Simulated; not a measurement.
The numbers below are computed, except where a source is named.
The fermium ion Fm3+, configuration [Hg] 5f11 6p5 6d1 (not the ground configuration).

Code: a radial shooting solver on a logarithmic mesh with Libxc functionals. Model: scalar-relativistic Kohn-Sham, r2SCAN, spin-polarised, spherical densities, finite nucleus; open shells are filled with parallel spins first (spin-orbit coupling, left out, can overturn this in heavy ions); meta-GGA in the generalised Kohn-Sham scheme; Fermi nuclear charge, rms radius 5.89 fm (estimated from 0.836 A^(1/3) + 0.57 fm).

Energy parts (Ry):
| part | energy |
|---|---|
| total | -69388.3745 |
| kinetic | 84787.2137 |
| electron-nucleus | -178367.2229 |
| Hartree | 25290.5754 |
| exchange-correlation | -1098.9407 |

Orbitals (lengths in bohr, moments of r in powers of bohr):
orbital  occ.  eigenvalue (Ry)      <r>       <r^4>
1s up       1        -10491.57  0.01200   1.240e-07
1s down     1        -10491.56  0.01200   1.240e-07
2s up       1        -2032.238  0.05031  0.00001624
2s down     1        -2032.234  0.05031  0.00001624
2p up       3        -1633.834  0.04811  0.00001626
2p down     3        -1633.828  0.04811  0.00001626
3s up       1        -529.4679   0.1301   0.0005701
3s down     1        -529.4189   0.1300   0.0005700
3p up       3        -420.6513   0.1363   0.0007310
3p down     3        -420.5985   0.1363   0.0007309
3d up       5        -337.8942   0.1247   0.0005733
3d down     5        -337.8518   0.1247   0.0005732
4s up       1        -143.6270   0.2792     0.01103
4s down     1        -143.6000   0.2793     0.01103
4p up       3        -108.1085   0.3043     0.01603
4p down     3        -108.0910   0.3043     0.01603
4d up       5        -76.41683   0.3147     0.01975
4d down     5        -76.39425   0.3147     0.01973
4f up       7        -44.42634   0.3047     0.02014
4f down     7        -44.38195   0.3047     0.02010
5s up       1        -34.98586   0.5691      0.1825
5s down     1        -34.84388   0.5683      0.1814
5p up       3        -23.68474   0.6445      0.3082
5p down     3        -23.50174   0.6434      0.3062
5d up       5        -12.81557   0.7429      0.5886
5d down     5        -12.60319   0.7414      0.5840
6s up       1         -6.94857    1.238       4.179
6s down     1         -6.70073    1.239       4.197
6p up       3         -4.21261    1.530       10.06
6p down     2         -3.98094    1.538       10.34
5f up       7         -2.86525    1.046       3.384
5f down     4         -2.63474    1.049       3.493
6d up       1         -1.86995    2.207       48.21
6d down     0         -1.69676    2.270       55.13

The highest occupied level is 6d up at -25.442 eV. Summed over all electrons, <r^2> = 50.23 bohr^2, which gives a Langevin (diamagnetic) susceptibility term of -39.8 x 10^-6 cm^3/mol. Spin moment in Bohr magnetons: 5. The spin density at the nucleus is -70.78 e/bohr^3 (1s -4.33, 2s -0.76, 3s -22.65, 4s 38.16, 5s -84.77, 6s 3.56). The density falls to 0.001 e/bohr^3 at r = 3.54 bohr.

Run time: the calculation behind this took 0.45 s of wall time on one thread of Arm Neoverse N1. The host was shared with other jobs.
